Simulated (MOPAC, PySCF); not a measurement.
[Cu(C2H4)(CH3)], neutral singlet in the gas phase. 

Z-matrix (Å, degrees):
```
Cu
C 1 1.9304
H 2 1.1077 1 112.74
H 2 1.1088 3 107.51 1 -122.97
H 2 1.1091 3 107.38 4 -114.59
C 1 2.0810 2 160.47 3 -84.19
C 6 1.3775 1 70.73 2 179.99
H 7 1.0975 6 121.36 1 -95.92
H 6 1.0976 7 121.35 8 168.20
H 6 1.0976 9 116.30 7 168.77
H 7 1.0976 8 116.29 6 168.75
```
Charge 0, spin multiplicity 1.

All levels are single points at this geometry (TPSS-D3(BJ)/def2-SVP); Pople sets use spherical d functions. Orbital energies aren't observables, and empty levels follow the basis.

```json
[
 {"level": "B3LYP-D3(BJ)/def2-TZVP in PySCF", "HOMO (eV)": "-5.85", "LUMO (eV)": "-1.84", "gap (eV)": "4.01", "dipole (D)": "4.02", "vertical IE, Delta-SCF (eV)": "–"},
 {"level": "PBE-D3(BJ)/def2-TZVP in PySCF", "HOMO (eV)": "-5.02", "LUMO (eV)": "-2.54", "gap (eV)": "2.47", "dipole (D)": "3.54", "vertical IE, Delta-SCF (eV)": "–"},
 {"level": "TPSSh-D3(BJ)/def2-TZVP in PySCF", "HOMO (eV)": "-5.39", "LUMO (eV)": "-2.03", "gap (eV)": "3.37", "dipole (D)": "3.87", "vertical IE, Delta-SCF (eV)": "–"},
 {"level": "B3LYP/3-21G in PySCF", "HOMO (eV)": "-4.92", "LUMO (eV)": "-0.91", "gap (eV)": "4.00", "dipole (D)": "1.87", "vertical IE, Delta-SCF (eV)": "–"},
 {"level": "B3LYP/6-31G* (LANL2DZ on Cu) in PySCF", "HOMO (eV)": "-5.61", "LUMO (eV)": "-1.66", "gap (eV)": "3.94", "dipole (D)": "4.06", "vertical IE, Delta-SCF (eV)": "8.00"},
 {"level": "B3LYP/LANL2DZ in PySCF", "HOMO (eV)": "-5.65", "LUMO (eV)": "-1.79", "gap (eV)": "3.86", "dipole (D)": "3.94", "vertical IE, Delta-SCF (eV)": "–"},
 {"level": "BP86/6-31G* (LANL2DZ on Cu) in PySCF", "HOMO (eV)": "-4.90", "LUMO (eV)": "-2.46", "gap (eV)": "2.44", "dipole (D)": "3.62", "vertical IE, Delta-SCF (eV)": "–"},
 {"level": "M06-2X/6-31G* (LANL2DZ on Cu) in PySCF", "HOMO (eV)": "-6.66", "LUMO (eV)": "-0.65", "gap (eV)": "6.02", "dipole (D)": "4.64", "vertical IE, Delta-SCF (eV)": "–"},
 {"level": "PBE/6-31G* (LANL2DZ on Cu) in PySCF", "HOMO (eV)": "-4.79", "LUMO (eV)": "-2.37", "gap (eV)": "2.42", "dipole (D)": "3.58", "vertical IE, Delta-SCF (eV)": "8.03"},
 {"level": "SVWN5/6-31G* (LANL2DZ on Cu) in PySCF", "HOMO (eV)": "-5.04", "LUMO (eV)": "-2.58", "gap (eV)": "2.45", "dipole (D)": "3.49", "vertical IE, Delta-SCF (eV)": "8.36"},
 {"level": "HF/3-21G in PySCF", "HOMO (eV)": "-8.41", "LUMO (eV)": "0.02", "gap (eV)": "8.43", "dipole (D)": "3.26", "vertical IE, Delta-SCF (eV)": "–"},
 {"level": "HF/STO-3G in PySCF", "HOMO (eV)": "-4.43", "LUMO (eV)": "3.80", "gap (eV)": "8.24", "dipole (D)": "0.56", "vertical IE, Delta-SCF (eV)": "–"},
 {"level": "PM6 in MOPAC", "HOMO (eV)": "-7.97", "LUMO (eV)": "0.34", "gap (eV)": "8.31", "dipole (D)": "3.31", "vertical IE, Delta-SCF (eV)": "–"}
]
```
